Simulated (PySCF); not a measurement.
thioethanol (C₂H₆S), singlet, geometry from GFN2-xTB; MP2/6-31G run with PySCF.

Starting point, a job that works:

Here is a job for PySCF.
```python
from pyscf import gto, scf, mp

mol = gto.Mole()
mol.atom = '''
    C     1.52061639    0.69110205   -0.00537013
    C     0.01160357    0.83116525    0.00317706
    S    -0.76180616   -0.83788851    0.00077464
    H    -2.02039087   -0.40414507    0.00913826
    H    -0.33041049    1.34965505    0.89884698
    H    -0.33986788    1.35660473   -0.88474809
    H     1.98452811    1.67524859   -0.00399531
    H     1.85553895    0.14418625    0.87317856
    H     1.84618103    0.15106283   -0.89165625
'''
mol.basis = '6-31g'
mol.verbose = 4
mol.build()

mf = scf.RHF(mol)
mf.kernel()

pt = mp.MP2(mf)
pt.kernel()
print('E(MP2) = %.10f' % pt.e_tot)
```

It converges to -476.91046 Eh.

Edit:
```diff
 mol.basis = '6-31g'
+mol.charge = 1
 mol.build()
```

Q: Predict the outcome of the edited job.

A: The charge was typed as 1. The program stops before any SCF cycle: `RuntimeError: Electron number 33 and spin 0 are not consistent`.

Edit:
```diff
-pt = mp.MP2(mf)
+pt = mp.MP2(mf, frozen=14)
 pt.kernel()
```

Q: Predict the outcome of the edited job.

A: frozen was given the number of core electrons, but PySCF counts orbitals, so 14 of the 17 occupied orbitals are frozen. The run ends without an error, but with the wrong result: -476.69836 Eh against -476.91046 Eh for the correct input (133.1 kcal/mol). Signs: MP2 correlation energy -0.0328 Eh in place of -0.2449 Eh.

Edit:
```diff
 mol.basis = '6-31g'
+mol.spin = 1
 mol.build()
```

Q: Predict the outcome of the edited job.

A: spin was given the multiplicity 2S+1, but PySCF reads 2S. The program stops before any SCF cycle: `RuntimeError: Electron number 34 and spin 1 are not consistent`.

Edit:
```diff
 mf = scf.RHF(mol)
+mf.max_cycle = 4
 mf.kernel()
```

Q: Predict the outcome of the edited job.

A: max_cycle is too small for the SCF. The run doesn't converge: `SCF not converged.`.
